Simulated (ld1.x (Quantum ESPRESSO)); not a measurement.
# Debugging a pseudopotential input (Ra, ld1.x (Quantum ESPRESSO) 7.5)

Command:

```bash
ld1.x < Ra.in > Ra.out
```

Input:

```
&input
   title='Ra', zed=88., rel=1, dft='PZ', iswitch=3,
   config='[Rn] 6d0 7s2 7p0',
   nld=3, rlderiv=4.55, eminld=-3.0, emaxld=5.0, deld=0.02
 /
 &inputp
   pseudotype=2, tm=.true., lloc=1,
   nlcc=.true., new_core_ps=.true., rcore=1.55,
   file_pseudopw='Ra.UPF', file_wfcaegen='ae.wfc', file_wfcncgen='nc.wfc', file_beta='beta', file_chi='chi'
 /
3
7S  1  0   2.00   0.00  3.80  3.80  0.0
6D  3  2   0.00   0.00  4.20  4.20  0.0
8P  2  1   6.00   0.00  2.80  2.80  0.0
 &test
   configts(1)='6p6 6d0 7s2 7p0'
 /
```

This is an input that runs to its end, with one change: label 6P replaced by a shell that config does not hold. The unchanged file is no sound one. Note: ghost state, extra bound levels that the all-electron valence spectrum of the same l lacks: s at -6.9 eV. A true bound ghost makes a file unfit for plane-wave use.

Question: How does the run end?

Answer: The program refuses the input: "ld1_setup: no all electron for this ps".

```
Program LD1 v.7.5

 %%%%%%%%%%%%%%%%%%%%%%%%%%%%%%%%%%%%%%%%%%%%%%%%%%%%%%%%%%%%%%%%%%%%%%%%%%%%%%
     Error in routine ld1_setup (3):
     no all electron for this ps
 %%%%%%%%%%%%%%%%%%%%%%%%%%%%%%%%%%%%%%%%%%%%%%%%%%%%%%%%%%%%%%%%%%%%%%%%%%%%%%

     stopping ...
```
